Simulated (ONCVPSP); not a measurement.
# Pa (Z = 91): variants of one ONCV potential

Base potential:

| Property | Result |
| --- | --- |
| Element | protactinium (Pa) |
| Generator | ONCVPSP 4.0.1 |
| Type | optimised norm-conserving Vanderbilt (ONCV) |
| Functional | LDA (Perdew-Wang 92) |
| Relativity | scalar-relativistic |
| Frozen core | [Xe] 4f14 5d10 |
| Valence charge | 13 |
| Reference configuration | 5f2 6s2 6p6 6d2 7s1 |
| Partial waves | 6s+7s: rc 2.10 bohr, ncon 4, nbas 9, qcut 4.9 1/bohr, 2 projectors; 6p: rc 2.05 bohr, ncon 3, nbas 7, qcut 3.2 1/bohr, 2 projectors, debl 0.8 Ha; 6d: rc 4.00 bohr, ncon 4, nbas 9, qcut 4.5 1/bohr, 2 projectors, debl 3.5 Ha; 5f: rc 1.70 bohr, ncon 5, nbas 10, qcut 10.3 1/bohr, local |
| Local potential | the f channel |
| Core correction | Teter function, fcfact 2.5, rcfact 1.65 |

Cutoffs, loose and tight: the cutoffs (Ha) at which the residual kinetic energy of the hardest occupied pseudo-wave falls to 1 and 0.1 mHa per electron. They do not see the model core or the augmentation charge, which bear on the density cutoff. Test errors are all-electron minus pseudo excitation energies from the reference, over the configurations 5f2 6s2 6p6 6d1 7s2; 5f2 6s2 6p6 6d1 7s1; 5f2 6s2 6p6 6d1 7s0; 5f2 6s2 6p6 6d1 7s0 7p2. A dash means not determined; rows that change the core or the reference have their own tests.

A true bound ghost makes a file unfit for plane-wave use even where its test errors are small: the radial tests pick states by their node count and pass the ghost by.

```json
{"change": "base", "outcome": "generated", "cutoff, loose": "41 Ha", "cutoff, tight": "51 Ha", "bound ghosts": "s, p", "GHOST(+) flags above zero": "d", "largest test error (meV)": "-9.0"}
{"change": "p: qcut 1.9", "outcome": "generated", "cutoff, loose": "41 Ha", "cutoff, tight": "46 Ha", "bound ghosts": "s, p", "GHOST(+) flags above zero": "d", "largest test error (meV)": "-8.9"}
{"change": "p: qcut 2.2", "outcome": "generated", "cutoff, loose": "41 Ha", "cutoff, tight": "46 Ha", "bound ghosts": "s, p", "GHOST(+) flags above zero": "d", "largest test error (meV)": "-8.9"}
{"change": "p: qcut 2.6", "outcome": "generated", "cutoff, loose": "41 Ha", "cutoff, tight": "46 Ha", "bound ghosts": "s, p", "GHOST(+) flags above zero": "d", "largest test error (meV)": "-9.0"}
{"change": "p: qcut 2.8", "outcome": "generated", "cutoff, loose": "41 Ha", "cutoff, tight": "50 Ha", "bound ghosts": "s, p", "GHOST(+) flags above zero": "d", "largest test error (meV)": "-9.0"}
{"change": "p: qcut 3.1", "outcome": "generated", "cutoff, loose": "41 Ha", "cutoff, tight": "51 Ha", "bound ghosts": "s, p", "GHOST(+) flags above zero": "d", "largest test error (meV)": "-9.0"}
{"change": "p: qcut 3.5", "outcome": "generated", "cutoff, loose": "41 Ha", "cutoff, tight": "50 Ha", "bound ghosts": "s, p", "GHOST(+) flags above zero": "d", "largest test error (meV)": "-9.0"}
{"change": "p: qcut 3.8", "outcome": "generated", "cutoff, loose": "41 Ha", "cutoff, tight": "46 Ha", "bound ghosts": "s, p", "GHOST(+) flags above zero": "d", "largest test error (meV)": "-8.9"}
{"change": "p: qcut 4.2", "outcome": "generated", "cutoff, loose": "41 Ha", "cutoff, tight": "46 Ha", "bound ghosts": "s, p", "GHOST(+) flags above zero": "d", "largest test error (meV)": "-8.7"}
{"change": "p: qcut 4.4", "outcome": "generated", "cutoff, loose": "41 Ha", "cutoff, tight": "46 Ha", "bound ghosts": "s, p", "GHOST(+) flags above zero": "d", "largest test error (meV)": "-8.6"}
{"change": "p: qcut 4.8", "outcome": "generated", "cutoff, loose": "41 Ha", "cutoff, tight": "46 Ha", "bound ghosts": "s, p", "GHOST(+) flags above zero": "d", "largest test error (meV)": "-8.5"}
```

Reading the sweep of the qcut of the p channel (base included, trends over the rows without a ghost): Bound ghosts are found at 1.9, 2.2, 2.6, 2.8, 3.1, 3.2, 3.5, 3.8, 4.2, 4.4, 4.8 1/bohr. Every judged row has one, so this setting neither creates nor removes them.

Run times: 10 timed runs behind this took 6.2 to 6.6 s of wall time each (median 6.4 s), on one thread (processor not recorded).
